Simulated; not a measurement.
Np8+, configuration [Hg] 6p(1/2: 1, 3/2: 4) (not the ground configuration).

Calculated with a radial shooting solver on a logarithmic mesh with Libxc functionals: Dirac Kohn-Sham, PBE, spin-unpolarised, spherical densities, finite nucleus; Fermi nuclear charge, rms radius 5.7436 fm.

Energy parts (eV):
total: -784932.18
kinetic: 965570.88
electron-nucleus: -2019698.93
Hartree: 282358.35
exchange-correlation: -13162.47

Orbitals (lengths in bohr, moments of r in powers of bohr):
| orbital | occ. | eigenvalue (eV) | <1/r> | small-component weight |
|---|---|---|---|---|
| 1s1/2 | 2 | -118850.6 | 124.8 | 1.30e-01 |
| 2s1/2 | 2 | -22385.54 | 31.65 | 3.08e-02 |
| 2p1/2 | 2 | -21621.20 | 31.64 | 3.10e-02 |
| 2p3/2 | 4 | -17582.89 | 23.07 | 2.61e-02 |
| 3s1/2 | 2 | -5760.205 | 11.51 | 1.06e-02 |
| 3p1/2 | 2 | -5407.168 | 11.42 | 1.06e-02 |
| 3p3/2 | 4 | -4474.076 | 9.158 | 9.13e-03 |
| 3d3/2 | 4 | -3908.292 | 9.062 | 9.02e-03 |
| 3d5/2 | 6 | -3720.069 | 8.610 | 8.66e-03 |
| 4s1/2 | 2 | -1564.593 | 4.936 | 3.87e-03 |
| 4p1/2 | 2 | -1403.954 | 4.829 | 3.77e-03 |
| 4p3/2 | 4 | -1159.132 | 4.051 | 3.21e-03 |
| 4d3/2 | 4 | -901.6144 | 3.873 | 3.00e-03 |
| 4d5/2 | 6 | -856.6987 | 3.714 | 2.87e-03 |
| 4f5/2 | 6 | -518.3294 | 3.453 | 2.53e-03 |
| 4f7/2 | 8 | -506.4949 | 3.393 | 2.47e-03 |
| 5s1/2 | 2 | -438.4866 | 2.207 | 1.27e-03 |
| 5p1/2 | 2 | -375.1142 | 2.099 | 1.17e-03 |
| 5p3/2 | 4 | -315.4142 | 1.816 | 9.89e-04 |
| 5d3/2 | 4 | -221.1614 | 1.610 | 8.08e-04 |
| 5d5/2 | 6 | -211.9561 | 1.554 | 7.68e-04 |
| 6s1/2 | 2 | -149.4095 | 1.017 | 3.80e-04 |
| 6p1/2 | 1 | -127.9899 | 0.9393 | 3.33e-04 |
| 6p3/2 | 4 | -114.0448 | 0.8359 | 2.84e-04 |

The highest occupied level is 6p3/2 at -114.04 eV. The electron density at the nucleus is 6.755e+06 e/bohr^3.

The run behind this took 0.16 s of wall time on one thread (processor not recorded).
